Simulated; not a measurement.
Geometry optimisation, RKS PBE0/STO-3G.

input.yaml

```yaml
crystal:
  periodic: [false, false, false]
  atoms:
    - { symbol: F, position_ang: [-1.9882, -0.5041, 0.5464] }
    - { symbol: Si, position_ang: [-0.7117, 0.4034, 0.4205] }
    - { symbol: "N", position_ang: [-0.0229, 0.2565, -1.1317] }
    - { symbol: C, position_ang: [1.0034, -0.471, -0.6118] }
    - { symbol: O, position_ang: [0.6177, -0.5191, 0.6904] }
    - { symbol: H, position_ang: [-0.6782, 1.7757, 1.0143] }
    - { symbol: H, position_ang: [1.8412, -1.0095, -0.9739] }
basis:
  gaussian: { orbitals: STO-3G }
hamiltonian:
  xc: pbe0
relax:
  f_tol: 0.02
  max_steps: 40
```

Run as:

```bash
$ dft run input.yaml --threads 1 --pin off --max-ram 2048MiB --backend cpu --events-out ev --progress --plain --runs-dir out
```

**Question.** Where does it end, and by what steps?

**Answer.** The forces met the threshold. Limits of this set-up: minimal basis. After 8 steps the energy has fallen by 1.538 eV; F1 moved furthest, 0.21 Å.

| step | energy less start (eV) | largest force component (eV/Å) | accepted |
| --- | --- | --- | --- |
| 0 | 0.0000 | 7.297 | yes |
| 1 | -1.2767 | 2.116 | yes |
| 2 | -1.4824 | 1.019 | yes |
| 3 | -1.5244 | 0.687 | yes |
| 4 | -1.5163 | 0.487 | no |
| 5 | -1.5363 | 0.111 | yes |
| 6 | -1.5370 | 0.121 | yes |
| 7 | -1.5375 | 0.068 | yes |
| 8 | -1.5377 | 0.008 | yes |

```xyz
7
Properties=species:S:1:pos:R:3
F -2.114 -0.380 0.666
Si -0.724 0.402 0.378
N 0.063 0.218 -1.286
C 0.976 -0.472 -0.604
O 0.703 -0.599 0.774
H -0.737 1.699 1.032
H 1.895 -0.935 -1.006
```

Whether the end is a true minimum wasn't checked by a vibrational analysis.

Run time: 17 s on 1 thread of Arm Neoverse V2, on a shared host, peak memory 0.17 GiB.
